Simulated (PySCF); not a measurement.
Compound: C7H13P.
SMILES with atom numbers: `[CH3:1][C:2]#[C:3][PH:4][CH2:5][CH:6]([CH3:7])[CH3:8]` (hydrogens: H9, H10, H11 on C1; H12 on P4; H13, H14 on C5; H15 on C6; H16, H17, H18 on C7; H19, H20, H21 on C8)

Cartesian coordinates in Å at the PBE0-D3(BJ)/def2-SVP level; atoms count from 1:
```xyz
21
C7H13P angstrom
C      4.539   -0.432   -0.348
C      3.267   -0.379    0.350
C      2.198   -0.341    0.932
P      0.663   -0.107    1.782
C     -0.563   -0.857    0.581
C     -1.167    0.139   -0.415
C     -0.108    0.778   -1.307
C     -2.020    1.195    0.280
H      4.895   -1.468   -0.461
H      5.313    0.136    0.193
H      4.449    0.006   -1.354
H      0.765   -1.248    2.635
H     -1.364   -1.276    1.214
H     -0.090   -1.701    0.054
H     -1.836   -0.455   -1.066
H     -0.574    1.409   -2.079
H      0.573    1.418   -0.721
H      0.510    0.018   -1.810
H     -2.827    0.735    0.871
H     -2.484    1.872   -0.454
H     -1.411    1.808    0.964
```

Level: PBE0/pcSseg-1 in PySCF, non-relativistic, on one gas-phase PBE0-D3(BJ)/def2-SVP geometry that isn't relaxed in the solvent. The solvent is an IEF-PCM continuum (Bondi radii, 1.10 Å for H, scaled by 1.2). The model holds no explicit solvent molecules, cavitation or dispersion.

| run | E − E(gas) (kcal/mol) | HOMO (eV) | HOMO–LUMO gap (eV) | dipole (D) |
| --- | --- | --- | --- | --- |
| gas | 0.00 | -6.45 | 6.63 | 1.59 |
| P | -2.77 | -6.54 | 6.71 | 1.94 |
| Q | -1.71 | -6.50 | 6.68 | 1.80 |

Problem. The runs were made in benzene and chloroform. Which run belongs to which solvent?

Solution. P = chloroform, Q = benzene. The dielectric constants are 2.271 (benzene), 4.711 (chloroform), and the energy falls further as ε rises. In this model the ground state sees the solvent through ε alone.

Problem. How constant is the ratio of the lowering to (ε − 1)/(2ε + 1)?

Solution. 
```
   solvent  (ε − 1)/(2ε + 1)  E − E(gas) (kcal/mol)  ratio (kcal/mol)  polarisation term (kcal/mol)
   benzene             0.229                  -1.71              -7.5                         -1.83
chloroform             0.356                  -2.77              -7.8                         -3.10
```

The ratio changes by +4.2 % in size from benzene to chloroform. The polarisation term is half the interaction of the solute with the induced surface charges.

The run took 39 s of wall time on an Arm Neoverse V1 with one thread, shared host with 32 logical CPUs at a one-minute load of 32, and the process peaked at 1.1 GiB of memory. This is the whole shielding run at PBE0/pcSseg-1 in chloroform, SCF included.
